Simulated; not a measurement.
Results of a calculation; reference values are marked as such.
All-electron atom: the francium ion Fr+ in [Rn] (the NIST ground configuration). Level of theory: scalar-relativistic Kohn-Sham, SCAN, spin-polarised, spherical densities, finite nucleus; meta-GGA in the generalised Kohn-Sham scheme; Fermi nuclear charge, rms radius 5.6951 fm (a radial shooting solver on a logarithmic mesh with Libxc functionals).

Radial electron density D(r) = 4 pi r^2 rho(r):

r (bohr),D(r) (e/bohr)
0.001409,26.21
0.001641,31.83
0.00191,38.40
0.002206,45.53
0.002568,54.02
0.00299,63.42
0.003481,73.55
0.00402,83.55
0.004679,94.09
0.005448,104.0
0.006291,112.2
0.007324,118.9
0.008527,122.8
0.009926,123.5
0.01146,121.5
0.01335,117.2
0.01554,112.3
0.01794,109.3
0.02089,110.3
0.02432,117.3
0.02831,130.2
0.03269,145.6
0.03806,160.4
0.04431,167.9
0.05117,165.1
0.05957,153.0
0.06935,138.8
0.08074,132.1
0.09324,137.6
0.1085,151.3
0.1264,159.9
0.1459,151.9
0.1699,127.6
0.1978,102.6
0.2303,93.72
0.2659,101.3
0.3096,111.1
0.3604,105.7
0.4162,84.93
0.4845,59.00
0.5641,41.70
0.6567,34.62
0.7584,31.72
0.8829,27.15
1.028,20.33
1.187,14.28
1.382,10.05
1.609,7.671
1.873,6.136
2.163,4.729
2.518,3.168
2.931,1.801
3.385,0.8847
3.941,0.3408
4.588,0.1032
5.341,0.02395
6.168,0.004558
7.181,0.0005698

D(r) has 4 maxima, at r = 0.00954, 0.0457, 0.127, 0.320 bohr, and minima at 0.0188, 0.0814, 0.228 bohr, inside which lie 1.85, 10.95, 30.12 electrons.

Run time: the run behind this took 0.4 s of wall time on one thread (processor not recorded).
